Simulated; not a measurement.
Reactions of `C[Si](C)(N)S`.

Gas-phase electronic energies from the program, PBE0-D4/def2-TZVP geometries. CBS: MP2 limit from def2 TZ/QZ plus the TZ coupled-cluster correction, frozen cores. This one scheme is used for every species. Functionals use def2-TZVPP. Triplets are unrestricted, without spin–orbit coupling. One conformer a species, not always the lowest.

```
                                                                reaction  PBE-D4 (eV)  MP2/CBS(def2) (eV)  HF/CBS(def2) (eV)  CCSD(T)/CBS(def2) (eV)
                                `C[Si](C)(N)S` + H₂ → `C[SiH](N)S` + CH₄        -0.16               -0.12              -0.45                   -0.18
                                           `C[Si](C)(N)S` → `CNCS[SiH3]`         2.51                2.81               2.62                    2.72
                                         `C[Si](C)(N)S` → `CC(S)N[SiH3]`         2.37                2.50               2.33                    2.42
                       `C[Si](C)(N)S` → `[CH2]` (triplet) + `C[SiH](N)S`         5.10                5.19               3.43                    5.04
`C[Si](C)(N)S` + `CC(=O)C(C)C(C)=O` → `CCC(C(C)=O)C(C)=O` + `C[SiH](N)S`         0.54                0.53               0.47                    0.52
                                       `C[Si](C)(N)S` → `C[Si]N` + CH₃SH         2.93                3.24               2.83                    3.03
                    `C[Si](C)(N)S` + `NC(F)S` → `CSC(N)F` + `C[SiH](N)S`         0.41                0.41               0.37                    0.41
                             `C[Si](C)(N)S` + CH₄ → `C[Si](C)(C)N` + H₂S         0.84                0.86               0.80                    0.80
                                          `C[Si](C)(N)S` → `CN[SiH](C)S`         0.92                1.00               0.85                    0.95
                                        `C[Si](C)(N)S` → `CC` + `N[Si]S`         1.68                1.97               1.59                    1.80
```

Largest T1 diagnostic: 0.014, for `CC(=O)C(C)C(C)=O`.

Wall times of runs on species here (2 to 21 atoms): PBE-D4/def2-TZVPP single point (18 runs), 0.1 to 15 s each on 2 to 8 threads, plus one NVIDIA H100 GPU for 2 of the runs; CCSD(T)/def2-TZVPP single point (18 runs), 0.1 s to 15 min each on 2 to 8 threads, plus one NVIDIA H100 GPU for 2 of the runs. They ran on various AMD EPYC, Arm Neoverse and Intel Xeon processors (where recorded). Some hosts and some GPUs were shared, and the program was a development build.
